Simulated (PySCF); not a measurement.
Species: mesitaldehyde, C10H12O.
Atom-mapped SMILES: `[CH3:1][c:2]1[cH:3][c:4]([CH3:5])[c:6]([CH:7]=[O:8])[c:9]([CH3:10])[cH:11]1` (hydrogens: H12, H13, H14 on C1; H15 on C3; H16, H17, H18 on C5; H19 on C7; H20, H21, H22 on C10; H23 on C11)

Geometry (PBE0-D3(BJ)/def2-SVP, Å), atoms numbered from 1 in this order:
```xyz
23
C10H12O angstrom
C      3.1993    0.0844    0.0176
C      1.7008    0.0352    0.0268
C      0.9500    1.1581    0.3846
C     -0.4432    1.1455    0.3717
C     -1.1726    2.4006    0.7743
C     -1.1172   -0.0396   -0.0137
C     -2.5920   -0.0500   -0.0176
O     -3.2999   -0.9831   -0.3236
C     -0.3754   -1.1906   -0.3798
C     -1.0244   -2.4762   -0.7967
C      1.0179   -1.1234   -0.3481
H      3.5693    0.4334   -0.9613
H      3.5859    0.7779    0.7783
H      3.6371   -0.9076    0.1972
H      1.4680    2.0733    0.6860
H     -0.4530    3.1904    1.0293
H     -1.8158    2.2441    1.6539
H     -1.8137    2.7863   -0.0330
H     -3.0653    0.9105    0.2977
H     -1.6797   -2.8714   -0.0073
H     -1.6786   -2.3331   -1.6685
H     -0.2596   -3.2275   -1.0389
H      1.5909   -2.0128   -0.6264
```

The closed-shell ground state was solved at several levels (PySCF, density fitting, gas phase, non-relativistic).

| level | basis functions | HOMO (eV) | LUMO (eV) | gap (eV) | dipole (D) |
| --- | --- | --- | --- | --- | --- |
| CAM-B3LYP/pcSseg-1 | 247 | -8.32 | -0.60 | 7.72 | 3.49 |
| B3LYP/pcJ-1 | 417 | -6.86 | -1.85 | 5.01 | 3.53 |
| PBE0/def2-SVPD | 319 | -7.15 | -1.75 | 5.40 | 3.64 |

Problem. What might PBE0/pcSseg-1 (247 basis functions) give for the same quantities?

Solution. HOMO -7.12 eV, LUMO -1.69 eV, gap 5.43 eV, dipole 3.51 D.

Problem. Over all these levels, which gives the widest orbital gap and which the narrowest?

Solution. CAM-B3LYP/pcSseg-1 (range-separated hybrid) has the widest, 7.72 eV, and B3LYP/pcJ-1 (global hybrid, 20 % exact exchange) the narrowest, 5.01 eV. Functional and basis both differ between the two, so the spread mixes both effects.

Problem. How far do the dipole and the HOMO energy spread over the levels?

Solution. The dipole runs from 3.49 to 3.64 D (mean 3.54 D) and the HOMO from -8.32 to -6.86 eV.

One conformer stands for the species.

Wall-clock times with 23 atoms in the input: PBE0/pcSseg-1 NMR shielding, 41 s; CAM-B3LYP/pcSseg-1 NMR shielding, 46 s; TDDFT PBE0/def2-SVPD, 70 s; B3LYP/pcJ-1 indirect spin-spin coupling, 1.8 min. They ran on 2 threads of Intel Xeon Platinum 8488C. The times give a sense of scale, and aren't a controlled comparison. The hosts were shared with other jobs, which can slow a run.
